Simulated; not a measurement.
The numbers below are computed, except where a source is named.
Species: Ar XIII. Configuration: [He] 2s2 3s2 (not the ground configuration).

Level of theory: Dirac Kohn-Sham, B86b exchange with PBE correlation, spin-unpolarised, spherical densities, point nucleus (a radial shooting solver on a logarithmic mesh with Libxc functionals).

Energy parts (hartree):
total: -402.74198
kinetic: 406.13457
electron-nucleus: -847.22056
Hartree: 54.23641
exchange-correlation: -15.89240

Orbitals (lengths in bohr, moments of r in powers of bohr):
orbital	occ.	eigenvalue (hartree)	<r^2>	<r^4>	<r>
1s1/2	2	-137.7342	0.009728	0.0002416	0.08514
2s1/2	2	-27.87017	0.1555	0.04048	0.3643
3s1/2	2	-10.83055	0.8803	1.122	0.8809

The highest occupied level is 3s1/2 at -294.71 eV. The density falls to 0.001 e/bohr^3 at r = 1.86 bohr.

Cost: the run behind this took 0.03 s of wall time on one thread (processor not recorded).
